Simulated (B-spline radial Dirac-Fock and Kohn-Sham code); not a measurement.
# X-ray scattering factor of Rn⁸²⁺

System: radon as Rn⁸²⁺ in the configuration 1s2 2s2.

Model: relativistic Hartree-Fock (Dirac-Fock) wave functions, averaged over the configuration. Program: a radial finite-basis atomic code. f₀ is the Fourier transform of the spherical electron density, S the Waller-Hartree incoherent function, and s = sin θ/λ.

| s (Å⁻¹) | f₀ | S |
| --- | --- | --- |
| 0 | 4.000 | 0.000 |
| 0.05 | 4.000 | 0.000 |
| 0.1 | 3.999 | 0.001 |
| 0.15 | 3.998 | 0.003 |
| 0.2 | 3.997 | 0.005 |
| 0.25 | 3.996 | 0.009 |
| 0.3 | 3.994 | 0.012 |
| 0.35 | 3.992 | 0.017 |
| 0.4 | 3.989 | 0.022 |
| 0.45 | 3.986 | 0.028 |
| 0.5 | 3.983 | 0.034 |
| 0.6 | 3.975 | 0.049 |
| 0.7 | 3.967 | 0.066 |
| 0.8 | 3.957 | 0.086 |
| 0.9 | 3.945 | 0.108 |
| 1 | 3.933 | 0.133 |
| 1.1 | 3.919 | 0.160 |
| 1.2 | 3.904 | 0.189 |
| 1.4 | 3.870 | 0.253 |
| 1.6 | 3.831 | 0.325 |
| 1.8 | 3.789 | 0.403 |
| 2 | 3.742 | 0.486 |
| 2.5 | 3.611 | 0.712 |
| 3 | 3.462 | 0.950 |
| 3.5 | 3.301 | 1.186 |
| 4 | 3.133 | 1.409 |
| 5 | 2.798 | 1.789 |
| 6 | 2.487 | 2.070 |

f₀ starts at the number of electrons, 4. The sum of ⟨r²⟩ over the electrons is 0.009297 bohr².

Values without a named source are computed, but for edge energies of neutral atoms, which are taken from tables.
